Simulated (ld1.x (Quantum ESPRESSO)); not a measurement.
## Building the PAW potential for U (Z = 92) (Wu–Cohen, scalar-relativistic).

Input for ld1.x (Quantum ESPRESSO) 7.5:

```
&input
   title='U', zed=92., rel=1, dft='WC', iswitch=3,
   config='[Rn] 5f3 6d0 7s0 7p0',
   nld=4, rlderiv=3.25, eminld=-7.0, emaxld=5.0, deld=0.02
 /
 &inputp
   pseudotype=3, lpaw=.true., tm=.true., lloc=-2, rcloc=2.45,
   nlcc=.false.,
   which_augfun='PSQ', rmatch_augfun_nc=.true.,
   file_pseudopw='U.UPF', file_wfcaegen='ae.wfc', file_wfcncgen='nc.wfc', file_beta='beta', file_chi='chi', file_wfcusgen='us.wfc'
 /
8
6S  1  0   2.00   0.00  1.85  2.20  0.0
7S  2  0   0.00   0.00  1.85  2.20  0.0
6P  2  1   6.00   0.00  2.20  3.00  0.0
7P  3  1   0.00   0.00  2.20  3.00  0.0
6D  3  2   0.00   0.00  1.90  2.65  0.0
6D  3  2   0.00  -0.35  1.90  2.65  0.0
5F  4  3   3.00   0.00  1.80  1.90  0.0
5F  4  3   0.00  -0.35  1.80  1.90  0.0
 &test
   configts(1)='5f3 6s2 6p6 6d0 7s0 7p0'
 /
```

Command:

```bash
ld1.x < U.in > U.out
```

Resulting log (shortened: banner, matrices, multipoles, cross overlaps and the repeated all-electron block are left out):

```
Program LD1 v.7.5
     --------------------------- All-electron run ----------------------------

     U
     scalar relativistic calculation

     atomic number is 92.00
     dft =WC   lsd =0 sic =0 latt =0  beta=0.20 tr2=1.0E-14
     Exchange-correlation= WC
                           (   1   4  11   4   0   0   0)
     mesh =1291 r(mesh) =  99.80432 a.u. xmin = -7.00 dx = 0.01250
     1 Ry =  13.60569312 eV, c = 137.03599908

     n l     nl                  e(Ry)          e(Ha)          e(eV)
     1 0     1S 1( 2.00)     -8535.0123     -4267.5061   -116124.7575
     2 0     2S 1( 2.00)     -1597.1578      -798.5789    -21730.4384
     2 1     2P 1( 6.00)     -1326.3644      -663.1822    -18046.1066
     3 0     3S 1( 2.00)      -404.4875      -202.2437     -5503.3328
     3 1     3P 1( 6.00)      -329.3599      -164.6799     -4481.1696
     4 0     4S 1( 2.00)      -104.3079       -52.1539     -1419.1813
     4 1     4P 1( 6.00)       -79.7804       -39.8902     -1085.4683
     3 2     3D 1(10.00)      -264.3871      -132.1936     -3597.1700
     5 0     5S 1( 2.00)       -24.4714       -12.2357      -332.9505
     5 1     5P 1( 6.00)       -16.8921        -8.4461      -229.8291
     4 2     4D 1(10.00)       -55.1633       -27.5817      -750.5356
     6 0     6S 1( 2.00)        -5.1854        -2.5927       -70.5513
     5 2     5D 1(10.00)        -8.9373        -4.4686      -121.5980
     4 3     4F 1(14.00)       -29.0684       -14.5342      -395.4960
     6 1     6P 1( 6.00)        -3.3486        -1.6743       -45.5601
     5 3     5F 1( 3.00)        -1.8919        -0.9460       -25.7410
     6 2     6D 1( 0.00)        -1.6334        -0.8167       -22.2238
     7 0     7S 1( 0.00)        -1.5954        -0.7977       -21.7068
     7 1     7P 1( 0.00)        -1.1625        -0.5813       -15.8168

     final scf error:  7.5E-15 reached in  29 iterations

     Etot =  -55952.105097 Ry,  -27976.052548 Ha, -761267.171532 eV

     Ekin =   65892.881745 Ry,   32946.440873 Ha,  896518.328013 eV
     Encl = -141578.518875 Ry,  -70789.259437 Ha,-1926273.880620 eV
     Eh   =   20672.745213 Ry,   10336.372607 Ha,  281267.027379 eV
     Exc  =    -939.213180 Ry,    -469.606590 Ha,  -12778.646304 eV

     normalization and overlap integrals

     s(1S/1S) =  1.000000  <r> =   0.0136  <r2> =    0.0003  r(max) =   0.0082
     s(2S/2S) =  1.000000  <r> =   0.0573  <r2> =    0.0039  r(max) =   0.0481
     s(2P/2P) =  1.000000  <r> =   0.0534  <r2> =    0.0035  r(max) =   0.0414
     s(3S/3S) =  1.000000  <r> =   0.1478  <r2> =    0.0250  r(max) =   0.1375
     s(3P/3P) =  1.000000  <r> =   0.1521  <r2> =    0.0269  r(max) =   0.1392
     s(4S/4S) =  1.000000  <r> =   0.3201  <r2> =    0.1156  r(max) =   0.3060
     s(4P/4P) =  1.000000  <r> =   0.3450  <r2> =    0.1351  r(max) =   0.3257
     s(3D/3D) =  1.000000  <r> =   0.1383  <r2> =    0.0224  r(max) =   0.1140
     s(5S/5S) =  1.000000  <r> =   0.6667  <r2> =    0.4967  r(max) =   0.6317
     s(5P/5P) =  1.000000  <r> =   0.7512  <r2> =    0.6332  r(max) =   0.7070
     s(4D/4D) =  1.000000  <r> =   0.3581  <r2> =    0.1475  r(max) =   0.3298
     s(6S/6S) =  1.000000  <r> =   1.4645  <r2> =    2.3916  r(max) =   1.3542
     s(5D/5D) =  1.000000  <r> =   0.8834  <r2> =    0.8862  r(max) =   0.8011
     s(4F/4F) =  1.000000  <r> =   0.3546  <r2> =    0.1473  r(max) =   0.2839
     s(6P/6P) =  1.000000  <r> =   1.7814  <r2> =    3.5506  r(max) =   1.6132
     s(5F/5F) =  1.000000  <r> =   1.4105  <r2> =    2.4100  r(max) =   1.0547
     s(6D/6D) =  1.000000  <r> =   2.5395  <r2> =    7.2903  r(max) =   2.2050
     s(7S/7S) =  1.000000  <r> =   3.2781  <r2> =   11.9162  r(max) =   3.0517
     s(7P/7P) =  1.000000  <r> =   4.0315  <r2> =   18.0218  r(max) =   3.7743

     ------------------------ End of All-electron run ------------------------

     --------------------- Generating PAW atomic setup --------------------

      Generating local potential from pseudized AE potential:
      Matching radius rcloc =   2.4500
      Enforcing V''(0)=0 (lloc=-2)

      Local pseudo, rcloc= 2.468 Estimated cut-off energy=     4.46 Ry

      Computing core charge for PAW:

       r > 1.14 : true rho core
       r < 1.14 : rho core = a sin(br)/r    a=  20.78  b=   2.36

      Integrated core pseudo-charge :  12.96
      Wfc-us  6S rcutus= 2.178  Estimated cut-off energy=    11.57 Ry
      Wfc-us  7S rcutus= 2.178  Estimated cut-off energy=    23.00 Ry
      Wfc-us  6P rcutus= 3.014  Estimated cut-off energy=     9.71 Ry
      Wfc-us  7P rcutus= 3.014  Estimated cut-off energy=    18.22 Ry
      Wfc-us  6D rcutus= 2.660  Estimated cut-off energy=    16.22 Ry
      Wfc-us  6D rcutus= 2.660  Estimated cut-off energy=    21.52 Ry
      Wfc-us  5F rcutus= 1.922  Estimated cut-off energy=    43.07 Ry
      Wfc-us  5F rcutus= 1.922  Estimated cut-off energy=    68.11 Ry

     Required augmentation: PSQ   radius:    3.000000

     Q pseudized with Bessel functions
     Expected ecutrho=     186.5614 due to l1=  3   l2=  3

     Estimated PAW energy =-1021.853490 Ryd

     ------------------- End of pseudopotential generation -------------------

     Computing logarithmic derivative in   3.26899
     Computing logarithmic derivative in   3.26899
     Computing the partial wave expansion
     R is outside the sphere for l=    0 j= 0.00
     R is outside the sphere for l=    0 j= 0.00
     R is outside the sphere for l=    1 j= 0.00
     R is outside the sphere for l=    1 j= 0.00
     R is outside the sphere for l=    2 j= 0.00
     R is outside the sphere for l=    2 j= 0.00
     R is outside the sphere for l=    3 j= 0.00
     R is outside the sphere for l=    3 j= 0.00

     ---------------------- Testing the pseudopotential ----------------------

     U
     scalar relativistic calculation

     atomic number is 92.00   valence charge is 14.00
     dft = SLA  PW   WCX  PBC   lsd =0 sic =0 latt =0  beta=0.20 tr2=1.0E-14
     mesh =1291 r(mesh) =  99.80432 xmin = -7.00 dx = 0.01250

     n l     nl             e AE (Ry)        e PS (Ry)    De AE-PS (Ry)
     4 3     5F   1( 3.00)       -1.89193       -1.89193        0.00000
     1 0     6S   1( 2.00)       -5.18542       -5.18542       -0.00000
     2 1     6P   1( 6.00)       -3.34861       -3.34861       -0.00000
     3 2     6D   1( 0.00)       -1.63342       -1.63342        0.00000
     2 0     7S   1( 0.00)       -1.59542       -1.59542        0.00000
     3 1     7P   1( 0.00)       -1.16252       -1.16252       -0.00000

     eps = 1.3E-15  iter =  4

     Etot =  -55952.105097 Ry,  -27976.052548 Ha, -761267.171532 eV
     Etotps = -1021.853488 Ry,    -510.926744 Ha,  -13903.024979 eV

     Ekin =     209.249687 Ry,     104.624843 Ha,    2846.987023 eV
     Encl =    -358.880950 Ry,    -179.440475 Ha,   -4882.824077 eV
     Ehrt =      66.990953 Ry,      33.495477 Ha,     911.458353 eV
     Ecxc =    -939.213178 Ry,    -469.606589 Ha,  -12778.646279 eV

     ---------------------- End of pseudopotential test ----------------------
```

Generation and configuration tests took about 3.6 s on one core of a shared server CPU.
